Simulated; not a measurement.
A set of 12 reactions (ligand exchange), with CCSD(T)/CBS values in kJ/mol:

| reaction | ΔE |
| --- | --- |
| `C/C=[N]\[GeH3]` + `CCO` → `CC[O][GeH3]` + `CC=N` | -31.4 |
| `[OH][Sc]([OH])[O][SiH3]` + `[AlH2][SeH]` → `[AlH2][Se][SiH3]` + `[OH][Sc]([OH])[OH]` | 50.4 |
| `O[SiH](O)S[SiH3]` + `[OH][GeH2][OH]` → `[OH][GeH2][O][SiH](O)O` + `[SiH3]S` | -72.6 |
| `[NH2][GeH2][O][SiH](N)F` + CH₃NH₂ → `CN[SiH](N)F` + `[NH2][GeH2][OH]` | 70.4 |
| `FC([SiH3])[SiH2][SiH3]` + CH₃SH → `CS[SiH3]` + `FC[SiH2][SiH3]` | -67.9 |
| `BOCCC` + `COCN` → `BNCOC` + `CCCO` | 6.8 |
| `[SiH3]C1(Cl)C[SiH2]1` + `OC(O)=S` → `OC(=S)O[SiH3]` + `ClC1C[SiH2]1` | -84.6 |
| `N#C[Si](F)(Cl)Cl` + NH₃ → `N[Si](F)(Cl)Cl` + `C#N` | -48.9 |
| `[SiH3][SeH]` + `O[SiH](F)[SiH3]` → `F[SiH]([SiH3])O[SiH3]` + H₂Se | -42.4 |
| `O[SiH](O)S[SiH3]` + `O[Si]F` → `F[Si]O[SiH3]` + `O[SiH](O)S` | -32.7 |
| `[SiH3][SiH2]CC=S` + `O[BH][AlH2]` → `[AlH2][BH]O[SiH3]` + `[SiH3]CC=S` | -76.3 |
| `C[SiH](Cl)CCl` + HI → `C[SiH](Cl)I` + `CCl` | -90.8 |

Program: an electronic-structure code. Geometries: PBE0-D4/def2-TZVP. ΔE: electronic, gas phase. CCSD(T)/CBS adds triple-zeta CCSD(T) − MP2 to the extrapolated MP2 energy (def2 sets, frozen cores). This one scheme is used for every species. Functionals use def2-TZVPP. B3LYP here is the variant with VWN-RPA as its local correlation; programs differ in this. Elements past krypton have def2 core potentials. For Ge, I, Sc, Se outer-core shells are correlated without core-valence functions, which leaves a few kJ/mol of doubt a bond. Scalar relativity is left out up to krypton. Each species was taken in one conformer, which may not be the lowest.

(1) Give the mean, mean absolute and largest difference (level minus CCSD(T)/CBS, kJ/mol) for: PBE-D4, r2SCAN-D4, PBE0-D4, B3LYP-D4, ωB97X-V, ωB97M-V, B2PLYP, r2SCAN, PBE0, HF/def2-TZVPP, MP2/def2-TZVPP, CCSD(T)/def2-TZVPP, SCS-MP2/def2-QZVPP, HF/CBS(def2). (Estimate.)

The largest T1 diagnostic in the set is 0.016, for `OC(O)=S` (customary mark 0.02).

CCSD(T)/CBS is a level of theory with its own doubt, and the functionals carry their triple-zeta basis error, so these figures describe this set and don't rank the functionals.

Answers

(1) The program gave:
| level | mean | mean absolute | largest |
| --- | --- | --- | --- |
| PBE-D4 | 6.1 | 9.7 | 26.7 |
| r2SCAN-D4 | 1.5 | 2.3 | 7.7 |
| PBE0-D4 | 3.4 | 6.4 | 19.0 |
| B3LYP-D4 | -0.1 | 2.2 | -5.8 |
| ωB97X-V | 0.1 | 1.7 | 5.0 |
| ωB97M-V | 0.0 | 1.6 | 5.8 |
| B2PLYP | -1.8 | 3.5 | -7.8 |
| r2SCAN | 1.1 | 2.2 | 6.4 |
| PBE0 | 2.3 | 6.2 | 14.9 |
| HF/def2-TZVPP | -9.2 | 14.5 | -32.7 |
| MP2/def2-TZVPP | -0.5 | 1.6 | -6.1 |
| CCSD(T)/def2-TZVPP | 0.5 | 3.0 | 8.7 |
| SCS-MP2/def2-QZVPP | -2.5 | 4.0 | -13.4 |
| HF/CBS(def2) | -9.9 | 15.8 | -35.6 |

Wall-clock times of runs on species here (2 to 14 atoms): PBE-D4/def2-TZVPP single point (47 runs), 0.35 to 5.5 s each on 2 to 4 threads, plus one NVIDIA H100 GPU for 3 of the runs; B3LYP-D4/def2-TZVPP single point (47 runs), 0.35 to 10 s each on 2 to 4 threads, plus one NVIDIA H100 GPU for 3 of the runs; B97M-V/def2-TZVPP single point (35 runs), 0.85 to 21 s each on 2 to 4 threads; CCSD(T)/def2-QZVPP single point (8 runs), 2.6 to 47 s each on 2 to 4 threads, plus one NVIDIA H100 GPU for 2 of the runs; PBE0-D4/def2-TZVP relaxation (47 runs), 1.3 s to 7.6 min each on 2 to 4 threads, plus one NVIDIA H100 GPU for 3 of the runs; PBE0-D4/def2-TZVP vibrational analysis (35 runs), 3.6 s to 5 min each on 2 to 4 threads. They ran on various AMD EPYC, Arm Neoverse and Intel Xeon processors (where recorded). Some hosts and some GPUs were shared with other jobs. The program was a development build.
